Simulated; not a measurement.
Basis sets compared for [OsCp(C5H4OMe)]+ (C₁₁H₁₂OOs⁺). The state is a doublet with charge 1. Geometry r2SCAN-D4/def2-SVP. The program on 2 threads of AMD EPYC 7R13 on a shared host and a share (18 GiB) of an NVIDIA H100 80GB HBM3; times are rough, and most runs start from earlier orbitals.

```xyz
25

C     0.427    0.393   -2.721
C     1.678    0.029   -2.113
C     1.996    1.044   -1.155
C     0.943    2.014   -1.131
C    -0.026    1.619   -2.116
C    -0.468   -1.086    1.389
C     0.400   -0.340    3.460
C    -0.503   -1.951    0.234
C    -1.547   -1.461   -0.622
C    -2.055   -0.238   -0.063
C    -1.343    0.037    1.159
O     0.386   -1.277    2.370
Os    0.041    0.035   -0.586
H    -0.079   -0.158   -3.515
H     2.291   -0.836   -2.367
H     2.870    1.040   -0.499
H     0.908    2.915   -0.517
H    -0.936    2.165   -2.370
H     0.681    0.661    3.095
H     1.155   -0.708    4.162
H    -0.587   -0.312    3.946
H     0.062   -2.877    0.126
H    -1.895   -1.944   -1.536
H    -2.863    0.371   -0.470
H    -1.536    0.868    1.837
```

In the def2 sets Os takes a core potential; there is no spin–orbit coupling. Single mean-field runs in def2-TZVP are fitted with def2-universal-jkfit. Another isomer (doublet) lies 0.14 eV lower at PBE0-D4/def2-TZVP; other spin states weren't run for this one.

```tsv
level	functions	energy (Eh)	HOMO (eV)	LUMO (eV)	wall time
PBE-D4/def2-SVP	260	-591.1752	-9.44	-8.82	10 s
PBE0-D4/def2-SVP	260	-591.1608	-10.78	-7.82	19 s
```

**Question.** Estimate the rows for PBE-D4/def2-TZVP (with forces), PBE0-D4/def2-TZVP.

**Answer.** 
```json
{"level": "PBE-D4/def2-TZVP (with forces)", "functions": "484", "energy (Eh)": "-591.7336", "HOMO (eV)": "-9.36", "LUMO (eV)": "-8.74", "wall time": "9 s"}
{"level": "PBE0-D4/def2-TZVP", "functions": "484", "energy (Eh)": "-591.7185", "HOMO (eV)": "-10.67", "LUMO (eV)": "-7.68", "wall time": "10 s"}
```
